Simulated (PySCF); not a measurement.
Cl2O2W, triplet, geometry from GFN2-xTB (such geometries of metal compounds can be far from the true shape) (the multiplicity is a formal guess) (core potentials on W), with bond 3-1 at 1.6 times its length.

The PySCF input:
```python
from pyscf import gto, scf, dft

mol = gto.Mole()
mol.atom = '''
    W     0.37433821   -0.07415431    0.12270466
    O     1.49271735   -0.62827810   -1.01392940
    O     0.97252291    0.33947529    2.72394984
    Cl   -0.97950147    1.60541944   -0.73627097
    Cl   -1.70452181   -1.07372945   -0.14352742
'''
mol.basis = 'def2-svp'
mol.ecp = {'W': 'def2-svp'}
mol.spin = 2
mol.verbose = 4
mol.build()

mf = dft.UKS(mol)
mf.xc = 'b3lyp'
mf = mf.density_fit(auxbasis='def2-universal-jkfit')
mf.kernel()
```

**Question.** What does this run give for the dipole moment, Mulliken (on the basis functions themselves) charges in atom order, HOMO energy?

**Answer.** 
| Item | Result |
|---|---|
| dipole moment | 1.26 D |
| Mulliken (on the basis functions themselves) charges in atom order | W1 0.91, O2 -0.23, O3 -0.33, Cl4 -0.17, Cl5 -0.17 |
| HOMO energy | -7.44 eV |

These values belong to the state on which the SCF converged, which isn't shown to be the lowest.
